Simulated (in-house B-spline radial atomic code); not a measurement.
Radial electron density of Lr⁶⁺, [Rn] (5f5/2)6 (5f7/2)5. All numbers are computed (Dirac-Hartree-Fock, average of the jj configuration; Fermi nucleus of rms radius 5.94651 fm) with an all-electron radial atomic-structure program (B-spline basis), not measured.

Columns: r (bohr), 4πr²n(r) (electrons per bohr), bar.

```
0.000194     5.06 #
0.000241    6.955 #
0.000299    9.429 ##
0.000371    12.65 ###
0.000461    16.85 ####
0.000572     22.2 #####
 0.00071    29.01 ######
0.000881    37.54 ########
 0.00109    47.91 ##########
 0.00136    60.98 #############
 0.00168    75.71 ################
 0.00209    93.06 ####################
 0.00259    111.6 ########################
 0.00322    130.9 ############################
   0.004    148.8 ################################
 0.00496    162.9 ###################################
 0.00616    171.1 #####################################
 0.00764    171.7 #####################################
 0.00948    165.1 ###################################
  0.0118    154.8 #################################
  0.0146    148.1 ################################
  0.0181    151.9 #################################
  0.0225    169.1 ####################################
  0.0279      192 #########################################
  0.0347    204.9 ############################################
   0.043    195.9 ##########################################
  0.0534    174.7 ######################################
  0.0663    168.7 ####################################
  0.0823    189.3 #########################################
   0.102    204.6 ############################################
   0.127    179.3 #######################################
   0.157    141.1 ##############################
   0.195    139.7 ##############################
   0.242    155.3 #################################
   0.301    129.4 ############################
   0.373    79.78 #################
   0.463    57.68 ############
   0.575    56.52 ############
   0.714     47.4 ##########
   0.886    32.61 #######
     1.1    21.12 #####
    1.36    12.46 ###
    1.69    5.508 #
     2.1    1.601 
    2.61   0.2712 
    3.24  0.02379 
    4.02 0.0009173 
    4.99 1.245e-05
```

On this grid the curve has 4 maxima, near 0.00764, 0.0347, 0.102, 0.242 bohr.

The 6p3/2 radial function P(r) = rR(r), positive near the nucleus, with its small component Q(r) (sign convention: Q ≈ (P' + κP/r)/2c):

```csv
r (bohr),P,Q
0.00071,0.001128,-0.0002205
0.00109,0.002446,-0.0004793
0.00168,0.005284,-0.001038
0.00259,0.01123,-0.002215
0.004,0.02328,-0.004629
0.00616,0.04609,-0.009277
0.00948,0.08523,-0.01756
0.0146,0.1414,-0.03044
0.0225,0.1933,-0.04582
0.0347,0.1758,-0.05401
0.0534,0.007297,-0.03845
0.0823,-0.2365,0.003739
0.127,-0.1684,0.03197
0.195,0.2878,0.005786
0.301,0.1944,-0.02204
0.463,-0.5059,0.0009314
0.714,-0.1012,0.01372
1.1,0.901,-0.001651
1.69,0.8192,-0.00641
2.61,0.2215,-0.002016
4.02,0.014,-0.000134
```

The calculation behind this took 1.7 s on one thread (processor not recorded).
